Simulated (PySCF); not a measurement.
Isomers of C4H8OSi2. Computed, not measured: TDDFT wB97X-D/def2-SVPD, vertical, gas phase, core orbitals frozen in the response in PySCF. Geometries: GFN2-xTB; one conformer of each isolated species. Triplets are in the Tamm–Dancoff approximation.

A. `C=C1C=CO[SiH2][SiH2]1`
B. `[SiH3]O[SiH]1C=CC=C1`
C. `[SiH2]1[C@H](C#C)C[SiH2]O1`
D. `C1[SiH2]C([SiH2]OC=1)=C`

Lowest singlet levels (six at most, fewer where fewer were computed) with oscillator strengths:

1. 300 nm (f 0.042); 240 nm (f 0.002); 214 nm (f 0.006); 182 nm (f 0.000); 181 nm (f 0.010); 173 nm (f 0.001); T1 2.56 eV
2. 256 nm (f 0.252); 238 nm (f 0.002); 207 nm (f 0.012); 199 nm (f 0.094); 194 nm (f 0.023); 193 nm (f 0.044); T1 3.03 eV
3. 194 nm (f 0.002); 183 nm (f 0.005); 179 nm (f 0.001); 177 nm (f 0.003); 172 nm (f 0.014); 167 nm (f 0.008); T1 5.56 eV
4. 232 nm (f 0.015); 223 nm (f 0.053); 193 nm (f 0.015); 189 nm (f 0.211); 186 nm (f 0.098); 176 nm (f 0.002); T1 4.12 eV

**Question.** Match each spectrum to its molecule.

**Answer.** 1 = B, 2 = A, 3 = C, 4 = D.
- A: S1 at 4.84 eV, HOMO→LUMO (95%); Löwdin shares by element: HOMO carbon 62% or more, oxygen 14% (atoms not listed hold the other 23%); LUMO carbon 57% or more, silicon 11% or more (atoms not listed hold the other 32%); HOMO -8.05 and LUMO 0.60 eV.
- B: S1 at 4.14 eV, HOMO→LUMO (98%); Löwdin shares by element: HOMO carbon 88%; LUMO carbon 72% (atoms not listed hold the other 28%); HOMO -8.53 and LUMO 0.03 eV.
- C: S1 at 6.38 eV, HOMO→LUMO+2 (22%), HOMO→LUMO+1 (22%), HOMO→LUMO+3 (12%); Löwdin shares by element: HOMO carbon 76% or more, silicon 8% or more (atoms not listed hold the other 16%); LUMO silicon 46%, oxygen 12%, hydrogen 7% or more (atoms not listed hold the other 35%); HOMO -9.21 and LUMO 1.74 eV.
- D: S1 at 5.34 eV, HOMO-2→LUMO (61%), HOMO→LUMO (32%); Löwdin shares by element: HOMO carbon 58% or more, oxygen 22%, silicon 6% or more; LUMO carbon 57% or more, silicon 18% (atoms not listed hold the other 24%); HOMO -8.80 and LUMO 0.63 eV.

Time and hardware: 4 timed runs behind this (TDDFT wB97X-D/def2-SVPD; inputs of 15 atoms) took 28 to 47 s of wall time each, on one thread of various AMD EPYC, Arm Neoverse and Intel Xeon processors. The hosts were shared with other jobs, which can slow a run.
